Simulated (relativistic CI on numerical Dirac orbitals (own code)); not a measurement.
# Electric-dipole lines of Bk LXIV

Calculated at this level of theory: Dirac-Coulomb-Breit CI, KLI orbitals optimised for each configuration, model QED (radiative potential, 1s self-energy scaled to tabulated hydrogen-like ionisation energies), unscaled Slater integrals (own radial code, finite nucleus).

Configuration list (outside the closed core [Ar] 3d10): 4s2 4p4, 4s2 4p3 4d, 4s 4p5, 4p6, 4s2 4p3 4f, 4s 4p4 4d, 4s 4p4 4f, 4s2 4p2 4d 4f, 4s 4p3 4d2, 4p5 4d, 4p5 4f, 4s 4p3 4f2, 4p4 4d 4f, 4s2 4p3 5s, 4s2 4p2 4f 5s, 4s2 4p3 5p, 4s 4p3 4d 5s, 4p5 5s, 4s2 4p3 5d, 4s 4p4 5s, 4s2 4p3 5f, 4s2 4p3 5g, 4s 4p4 5p, 4p4 4f 5s, 4s 4p4 5d, 4s2 4p3 6s, 4s 4p4 5f, 4s2 4p2 4d2, 4s2 4p 4d3, 4s2 4p 4d2 4f, 4s 4p2 4d3, 4s 4p2 4d2 4f, 4s2 4p 4d2 5s, 4s2 4p2 4f2, 4s2 4p 4d 4f2, 4s2 4p 4f3, 4s 4p2 4d 4f2, 4s 4p2 4f3, 4s2 4p 4f2 5s, 4s2 4p2 5s2, 4s2 4p 4d 5s2, 4s2 4p 4f 5s2, 4s 4p2 4d 5s2, 4s 4p2 4f 5s2. Double excitations out of closed p, d and f shells are left out; levels of such configurations are missing from the list, as are those of other unlisted configurations, and high levels can miss mixing partners. These lack a partner that the ground configuration has and come out too high: 4s2 4p3 5p, 4s2 4p3 5d, 4s 4p4 5s, 4s2 4p3 5f, 4s2 4p3 5g.

| λ vac (nm) | Lower | Upper | A (s⁻¹) | log gf | S velocity/length |
| --- | --- | --- | --- | --- | --- |
| 1.8162 | 4s2 4p3 4d 3F°_3 [6] | 4s2 4p2 4d2 3F_3 [89] | 1.78e+13 | 0.79 | 1.00 |
| 1.8167 | 4s2 4p3 4d 3F°_3 [6] | 4s2 4p2 4d2 3D_2 [88] | 1.21e+13 | 0.48 | 0.99 |
| 1.8179 | 4s2 4p3 4d 3D°_3 [9] | 4s2 4p2 4d2 3P_2 [145] | 1.29e+13 | 0.51 | 0.99 |
| 1.8196 | 4s2 4p3 4d 3D°_2 [3] | 4s2 4p2 4d2 3F_2 [84] | 7.39e+12 | 0.26 | 0.99 |
| 1.8205 | 4s2 4p3 4d 3F°_4 [7] | 4s2 4p2 4d2 3D_3 [130] | 1.41e+13 | 0.69 | 0.99 |
| 1.8270 | 4s2 4p2 4d2 1G_4 [16] | 4s2 4p 4d3 3H°_4 [306] | 9.57e+12 | 0.63 | 0.95 |
| 1.8286 | 4s2 4p3 4f 3G_5 [25] | 4s2 4p2 4d 4f 3F°_4 [374] | 1.37e+13 | 0.79 | 0.94 |
| 1.8307 | 4s2 4p4 3P_2 [1] | 4s2 4p3 4d 3P°_1 [38] | 1.54e+13 | 0.37 | 1.01 |
| 1.8355 | 4s2 4p3 4d 3F°_4 [7] | 4s2 4p2 4d2 3F_4 [126] | 1.27e+13 | 0.76 | 1.00 |
| 1.8383 | 4s2 4p4 3P_2 [1] | 4s2 4p3 4d 3D°_2 [36] | 1.31e+13 | 0.52 | 1.01 |
| 1.8394 | 4s2 4p3 4d 3F°_4 [7] | 4s2 4p2 4d2 3G_5 [124] | 1.09e+13 | 0.78 | 1.02 |
| 1.8401 | 4s2 4p4 1S_0 [2] | 4s2 4p3 4d 3D°_1 [40] | 1.29e+13 | 0.29 | 1.01 |
| 1.8434 | 4s2 4p3 4d 3D°_2 [8] | 4s2 4p2 4d2 1F_3 [129] | 9.90e+12 | 0.55 | 1.01 |
| 1.8458 | 4s2 4p4 3P_2 [1] | 4s2 4p3 4d 3D°_3 [35] | 1.08e+13 | 0.59 | 1.01 |
| 1.8582 | 4s2 4p3 4f 3G_5 [25] | 4s2 4p2 4d 4f 3H°_6 [364] | 9.32e+12 | 0.80 | 0.97 |
| 1.8803 | 4s2 4p3 4d 3D°_3 [9] | 4s2 4p2 4d2 3F_4 [131] | 5.82e+12 | 0.44 | 1.01 |
| 2.0750 | 4s2 4p2 4d2 3F_2 [13] | 4s 4p3 4d2 3G°_3 [184] | 7.72e+12 | 0.54 | 0.95 |
| 3.3703 | 4s2 4p3 4d 3F°_3 [6] | 4s2 4p3 4f 3G_4 [24] | 1.61e+12 | 0.39 | 1.01 |
| 3.5986 | 4s2 4p4 3P_2 [1] | 4s2 4p3 4d 3D°_3 [9] | 1.79e+12 | 0.39 | 1.03 |
| 3.7412 | 4s2 4p3 4d 3D°_3 [9] | 4s2 4p2 4d2 3F_4 [37] | 1.89e+12 | 0.55 | 1.00 |

Terms are leading LS components. Brackets give the number of a level in order of energy, since labels repeat. The list gives strong lines, with weight on those to low levels, among the lowest 400 of 11239 levels, so that lines to higher ones, which can be the strongest, are missing. Levels whose partners in the same complex of configurations lie outside the list can be far off, and so can their lines. Rates are taken at the computed energies, electric ones in the length gauge. A velocity-to-length ratio far from 1 marks an uncertain rate.

At this charge energies of transitions that change n are usually good to better than 1 %, and those within a shell (Δn = 0) to a few per cent.

LS names give the leading component of a level, which can be under half, so a name can repeat, a term be missing and a line seem to break the LS rules.

The run behind this needed 26 s on one thread of Arm Neoverse V1. The host was shared with other jobs, which can slow a run.
